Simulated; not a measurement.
Consider the substitution at a C–C bond: `C=C(C)C(C)(C)C` + `[OH][Ge][F]` → `CC(C)(C)[O][Ge][F]` + `C=CC`.

Gas-phase electronic energies from the program, PBE0-D4/def2-TZVP geometries. CBS: MP2 limit from def2 TZ/QZ plus the TZ coupled-cluster correction, frozen cores. DFT in def2-TZVPP. B3LYP here is the variant with VWN-RPA as its local correlation; programs differ in this. For Ge outer-core shells are correlated without core-valence functions, which leaves a few kJ/mol of doubt a bond. Scalar relativity is left out up to krypton. One conformer a species, not always the lowest.

CCSD(T)/CBS gives +31.6 kJ/mol.

Problem. Another level gave +24.7 kJ/mol. Which?
A. revPBE-D4/def2-TZVPP
B. B97M-V/def2-TZVPP
C. HF/def2-TZVPP
D. B3LYP-D4/def2-TZVPP

Solution. B. B97M-V 24.7, B3LYP-D4 19.0, revPBE-D4 30.8, HF/def2-TZVPP 8.6 kJ/mol.

Largest T1 diagnostic among the species: 0.015.

Leaving LDA and LC-ωPBE aside and taking each functional with its dispersion term where it has one, the values, not all of them listed here, spread over 17.7 kJ/mol, from BLYP-D4 to PBE-QIDH. LDA lies +10.5 kJ/mol from PBE without D4. In def2-TZVPP, CCSD(T) changes the Hartree–Fock value by +22.3 kJ/mol (the triples alone add +1.7 kJ/mol) and MP2 changes it by +33.0 kJ/mol. From r2SCAN to r2SCAN0 (25 % exact exchange), in def2-TZVPP and without D4, ΔE moves by +3.9 kJ/mol.

CCSD(T)/CBS has its own doubt, a few kJ/mol and more with outer-core shells, so smaller differences from it don't rank the levels.

Wall times of runs on species here (4 to 21 atoms): revPBE-D4/def2-TZVPP single point (4 runs), 0.5 to 2.9 s each on 2 to 3 threads, plus one NVIDIA H100 GPU for 2 of the runs; PBE0-D4/def2-TZVP vibrational analysis (3 runs), 16 s to 1.9 min each on 2 to 3 threads, plus one NVIDIA H100 GPU for one of the runs. The processor was AMD EPYC 7R13 (where recorded). Some hosts and some GPUs were shared, so the times are rough. The program was a development build.
